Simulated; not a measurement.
Eu(NC)2 in a box, plane waves

DFT PBE, spin-orbit coupling, plane waves, PAW, molecule in a box. The geometry was relaxed with Gaussian bases (PBE; Eu lcecp-0-SVP with ECP53, N def2-SVP, C def2-SVP).

```yaml
crystal:
  lattice:
    - [9.17, 0.0, 0.0]
    - [0.0, 10.1, 0.0]
    - [0.0, 0.0, 14.45]
  atoms:
    - { symbol: Eu, position: [0.50659651, 0.46156238, 0.50013633], spin: 7.0, spin_axis: [0.0, 0.0, 1.0] }
    - { symbol: "N", position: [0.49073064, 0.55402079, 0.65858685] }
    - { symbol: C, position: [0.50934569, 0.44554455, 0.68885398] }
    - { symbol: "N", position: [0.49073064, 0.55402079, 0.34168581] }
    - { symbol: C, position: [0.50934569, 0.44554455, 0.31141869] }
basis:
  ecutwfc: 420
  ecutrho_ratio: 4
kpoints:
  mp_grid: { grid: [1, 1, 1] }
hamiltonian:
  xc: pbe
scf:
  occupations: { method: gaussian, width: 0.01 }
output:
  forces: true
  eigenvalues: true
  populations: true
  hubbard: { sites: [{ species: Eu, l: f }] }
  write_density: true
  write_potential: true
  elf: true
  volumetric_format: npy
magnetization:
  noncollinear: true
  spin_orbit: true
```

Command:
```sh
dft run input.yaml --threads 2 --pin off --max-ram 5120MiB --backend cpu --events-out ev --progress --plain --runs-dir out
```
It took 2.1 min on 2 threads of Arm Neoverse N1, on a shared host, peak memory 2 GiB.

Question: How does the SCF go?

Answer: 
```
SCF iter   1: F=—  HF=-10047.700306 eV  |F-HF|=—  |Δ(HF+E_count)|=         —  Δρ=9.63e-2
preconditioner: auto → Resta (q_TF=auto, 1.486 Å⁻¹)  ε∞=1.5  [insulator: Δε(μ)=2.367 eV  Ē_g=6.587 eV  σ=0.010 eV  W_gap=1.00  n_s
spin=Noncollinear: Resta preconditioning applied to the charge; magnetization (m_x, m_y, m_z) channels mix plain (no charge-respon
SCF iter   2: F=—  HF=-10036.425764 eV  |F-HF|=—  |Δ(HF+E_count)|=    1.13e1  Δρ=1.65e-2
SCF iter   3: F=—  HF=-10037.685160 eV  |F-HF|=—  |Δ(HF+E_count)|=    1.26e0  Δρ=7.15e-3
...
eigensolver tolerance schedule: the retry pair's looser diagonalisation over-reported the residual by 5243.80 of it (diagonalisati
preconditioner: auto → Resta (q_TF=auto, 1.486 Å⁻¹)  ε∞=1.8  [insulator: Δε(μ)=1.224 eV  Ē_g=5.610 eV  σ=0.010 eV  W_gap=1.00  n_s
spin=Noncollinear: Resta preconditioning applied to the charge; magnetization (m_x, m_y, m_z) channels mix plain (no charge-respon
SCF iter   2: F=—  HF=-10043.347378 eV  |F-HF|=—  |Δ(HF+E_count)|=   1.59e-6  Δρ=3.25e-6
SCF iter   3: F=-10043.347378 eV  HF=-10043.347378 eV  |F-HF|=1.02e-8  |Δ(HF+E_count)|=   1.05e-8  Δρ=2.10e-6
```

Question: Which levels lie next to the highest filled one (eV, counted from it)?

Answer: Filled: -2.22, -2.16, -2.15, -0.55, -0.36, -0.20, -0.04, -0.02, -0.01, 0.00. Empty: 1.22, 1.69, 1.92, 1.97, 2.20, 2.45, 2.61, 2.92.

Question: How is the f shell of Eu1 filled?

Answer: Natural occupations, full = 1; spinor: 0.00, 0.00, 0.00, 0.00, 0.01, 0.01, 0.01, 0.99, 1.00, 1.00, 1.00, 1.00, 1.00, 1.00; in all 7.00 e. Spin moment (0.00, 0.00, 6.92) μB, orbital moment (0.00, 0.00, 0.02) μB.

Question: What forces are left at this geometry, relaxed with Gaussian bases (eV/Å)?

Answer: 
```
Eu  -0.02  0.12  0.00
N    0.11 -0.69 -0.06
C   -0.10  0.63 -0.40
N    0.11 -0.69  0.06
C   -0.10  0.63  0.40
```

The open shells may stand above their lowest state.

A frequency check found unstable modes (1, the lowest at -36 cm⁻¹), so the relaxed geometry is a saddle point, or these are noise. An lcecp potential fixes the number of 4f electrons, so in runs with it no electron can move into or out of that shell.
